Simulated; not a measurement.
Reactions of C3H9Al, SMILES `C[CH2][AlH][CH3]`.

Computed with an electronic-structure code on PBE0-D4/def2-TZVP structures; ΔE is electronic, products minus reactants. CCSD(T)/CBS is the MP2 limit (def2-TZVPP, def2-QZVPP) plus CCSD(T) − MP2 in def2-TZVPP, frozen cores. This one scheme is used for every species, atoms too. DFT in def2-TZVPP. No spin–orbit coupling; open shells (•) take unrestricted orbitals. Spin–orbit coupling would lower the free atoms: a little for Al, C. Elements past krypton have def2 core potentials. For Ga, Ge, I outer-core shells are correlated without core-valence functions, so the limit isn't a true one: a few kJ/mol of doubt a bond, and 10 to 20 or more in all where bonds break to atoms. Scalar relativity is left out up to krypton. Each species was taken in one conformer, which may not be the lowest.

| reaction | MP2/CBS(def2) (kcal/mol) | PBE0-D4 (kcal/mol) | PBE-D4 (kcal/mol) | HF/CBS(def2) (kcal/mol) |
| --- | --- | --- | --- | --- |
| `C[CH2][AlH][CH3]` + HI → `C[CH2][AlH][I]` + CH₄ | -44.7 | -41.7 | -40.3 | -43.9 |
| `C[CH2][AlH][CH3]` + `[F][AlH][GeH3]` → `[CH3][AlH][AlH][F]` + `C[CH2][GeH3]` | 7.8 | 7.2 | 7.4 | 5.9 |
| `C[CH2][AlH][CH3]` + HI → `[CH3][AlH][I]` + ethane | -45.9 | -43.3 | -41.7 | -47.4 |
| `C[CH2][AlH][CH3]` + `[F][GaH][I]` → `C[CH2][AlH][I]` + `[CH3][GaH][F]` | -10.0 | -7.6 | -7.3 | -6.5 |
| `C[CH2][AlH][CH3]` → `[CH2][AlH][CH3]`• + `[CH3]`• | 91.8 | 86.2 | 88.1 | 53.2 |
| `C[CH2][AlH][CH3]` + `O[SiH]([SiH3])[O][AlH2]` → `C[CH2][AlH][AlH2]` + `CO[SiH](O)[SiH3]` | 67.0 | 57.6 | 56.0 | 62.4 |
| `C[CH2][AlH][CH3]` + `BN(C)CN` → `[BH2][Al]([CH3])[CH2]C` + `CNCN` | 47.5 | 44.9 | 45.3 | 42.2 |
| `C[CH2][AlH][CH3]` + CH₃OH → `CO[CH2][AlH][CH3]` + CH₄ | 10.1 | 8.4 | 7.0 | 9.4 |
| `C[CH2][AlH][CH3]` + `C=N` → `C=[N][AlH][CH2]C` + CH₄ | -21.6 | -20.5 | -21.0 | -22.5 |
| `C[CH2][AlH][CH3]` → Al• + 3 C• + 9 H• | 1118.5 | 1115.0 | 1122.9 | 854.2 |

Task: Give the CCSD(T)/CBS values in the same order. (Estimate.)

Result: the program gave: -42.3, 6.9, -43.8, -9.1, 87.1, 62.4, 45.3, 9.2, -20.5, 1114.4 kcal/mol.

Largest T1 diagnostic: 0.018, for Al•.

Wall times of runs on species here (2 to 15 atoms): PBE-D4/def2-TZVPP single point (23 runs), 0.3 to 4.7 s each; PBE0-D4/def2-TZVP relaxation (23 runs), 0.85 s to 5.3 min each; MP2/def2-QZVPP single point (16 runs), 8 to 39 s each; PBE0-D4/def2-TZVP vibrational analysis (20 runs), 1.7 s to 4.2 min each. They ran on 2 to 4 threads of various AMD EPYC, Arm Neoverse and Intel Xeon processors (where recorded). Some hosts were shared, and the program was a development build.
